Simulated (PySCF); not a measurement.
Two species compared at the same levels of theory.

First species: C₄H₈FN₃Si.
Numbering: `[N:1]#[C:2][Si@@H:3]1[NH:4][CH2:5][C@H:6]([CH2:7][F:8])[NH:9]1` (hydrogens: H10 on Si3; H11 on N4; H12, H13 on C5; H14 on C6; H15, H16 on C7; H17 on N9)

Geometry (GFN2-xTB, Å), atoms numbered from 1 in this order:
```
atom  x, y, z in Å
N1     2.2754    2.9623    0.8005
C2     2.0251    1.8649    0.5903
Si3    1.6499    0.0509    0.3145
N4     0.8997   -0.0462   -1.2299
C5    -0.2719   -0.8942   -1.1905
C6    -0.8520   -0.7456    0.2193
C7    -1.7575    0.4872    0.3029
F8    -2.2878    0.5881    1.5672
N9     0.2860   -0.6320    1.1017
H10    2.8357   -0.7369    0.6440
H11    1.3950   -0.0688   -2.1048
H12   -0.0180   -1.9470   -1.3693
H13   -0.9948   -0.5793   -1.9491
H14   -1.4447   -1.6270    0.4947
H15   -1.1812    1.3995    0.1220
H16   -2.6026    0.4171   -0.3884
H17    0.0367   -0.4810    2.0650
```

Second species: C₇H₁₃FOSi.
SMILES with atom numbers: `[CH3:1][C:2]([CH3:3])([CH3:4])/[C:5]([SiH3:6])=[CH:7]\[C:8](=[O:9])[F:10]` (hydrogens: H11, H12, H13 on C1; H14, H15, H16 on C3; H17, H18, H19 on C4; H20, H21, H22 on Si6; H23 on C7)

Structure used (GFN2-xTB), in Å, numbered top down from 1:
```
atom  x, y, z in Å
C1    -1.136    1.650    0.162
C2     0.058    0.689    0.189
C3     1.144    1.286   -0.716
C4     0.561    0.592    1.637
C5    -0.331   -0.696   -0.275
Si6   -2.171   -1.132   -0.541
C7     0.523   -1.716   -0.493
C8     1.956   -1.822   -0.308
O9     2.770   -1.136    0.219
F10    2.388   -3.018   -0.841
H11   -1.947    1.300    0.796
H12   -1.509    1.781   -0.850
H13   -0.824    2.625    0.531
H14    0.832    1.244   -1.758
H15    1.308    2.328   -0.449
H16    2.088    0.764   -0.611
H17   -0.210    0.167    2.277
H18    1.450   -0.027    1.700
H19    0.810    1.584    2.005
H20   -2.871   -0.988    0.737
H21   -2.248   -2.526   -0.977
H22   -2.758   -0.271   -1.566
H23    0.113   -2.651   -0.856
```

Levels: PBE0/pcSseg-1 for HOMO energy, LUMO energy and HOMO–LUMO gap. Geometries: GFN2-xTB. All species are isolated and taken at one optimised geometry, non-relativistic unless stated. Electronic properties by PySCF.

The conformers computed, where there is a choice (atom-mapped SMILES and torsion angles):
- `[CH3:1][C:2]([CH3:3])([CH3:4])/[C:5]([SiH3:6])=[CH:7]\[C:8](=[O:9])[F:10]`: C1–C2–C5–Si6 -9°, C5–C7–C8–O9 10°

The conformers of `N#C[Si@@H]1NC[C@H](CF)N1` aren't listed.

Values for the first species:

```
HOMO energy   : -7.22 eV
LUMO energy   : -0.77 eV
HOMO–LUMO gap : 6.45 eV
```

Task: Estimate the same properties for the second species, and the change in each.

Result: 
| property | first | second | second less first |
| --- | --- | --- | --- |
| HOMO energy | -7.22 eV | -8.30 eV | -1.08 eV |
| LUMO energy | -0.77 eV | -2.30 eV | -1.53 eV |
| HOMO–LUMO gap | 6.45 eV | 6.00 eV | -0.45 eV |

Timing: of two timed runs behind this (PBE0/pcSseg-1 NMR shielding; inputs of 17 to 23 atoms), the shorter took 70 s of wall time and the longer 92 s, on one thread of Arm Neoverse V1 or Intel Xeon at 2.5 GHz. The hosts were shared, so the times are rough.
